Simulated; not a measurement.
HfCp2(CN)2 (C12H10HfN2). The state is a singlet with charge 0. Geometry PBE-D4/def2-SVP, basis def2-TZVP.

Cartesian coordinates in Å:
```
Hf -0.3811 0.1360 -0.0636
C 0.9983 -1.0985 1.6294
C -0.2263 -1.8180 1.5138
C -1.2753 -0.9887 2.0211
C -0.6996 0.2426 2.4444
C 0.7059 0.1840 2.1874
H 1.9922 -1.4687 1.3503
H -0.3510 -2.8284 1.1041
H -2.3385 -1.2543 2.0580
H -1.2379 1.0942 2.8754
H 1.4313 0.9788 2.4036
C 1.8760 0.5310 -1.0483
C 1.0596 1.5785 -1.5638
C 0.0707 0.9910 -2.4095
C 0.2920 -0.4173 -2.4415
C 1.3974 -0.7080 -1.5880
H 2.7370 0.6555 -0.3799
H 1.1547 2.6466 -1.3358
H -0.7308 1.5299 -2.9301
H -0.2988 -1.1481 -3.0053
H 1.8270 -1.7016 -1.4086
C -2.1281 -1.0045 -0.8668
N -3.0601 -1.5987 -1.2802
C -1.1900 2.1909 0.2853
N -1.6245 3.2757 0.4486
```

```csv
run,HOMO (eV),LUMO (eV)
A,-7.78,-2.78
B,-6.76,-3.59
C,-6.57,-3.44
D,-6.95,-3.48
```

In the def2 sets Hf takes a core potential; there is no spin–orbit coupling. Single mean-field runs in def2-TZVP are fitted with def2-universal-jkfit.

The runs used BLYP, PBE, PBE0, r2SCAN. Estimate which is which.

A PBE0 (25 % exact exchange); B PBE (0 % exact exchange); C BLYP (0 % exact exchange); D r2SCAN (0 % exact exchange). Exact exchange lowers occupied and raises empty levels; among semilocal functionals meta-GGAs tend to open the gap a little, and such runs are hard to tell apart. The gap grows from 3.13 eV (BLYP) to 5.00 eV (PBE0).

Timing: 4 timed runs behind this (inputs of 25 atoms) took 2.6 to 4.3 s of wall time each, on one NVIDIA H100 GPU, with 2 threads of AMD EPYC 7R13. Of these: PBE-D4/def2-TZVP single point, 4.1 s. Launch command: `dft run in.yaml --threads 2 --pin off --events-out ev --progress --plain --max-ram 22528MiB --backend cuda --devices 0, --max-vram 18GiB`. The hosts and some GPUs were shared with other jobs. The program was a development build.
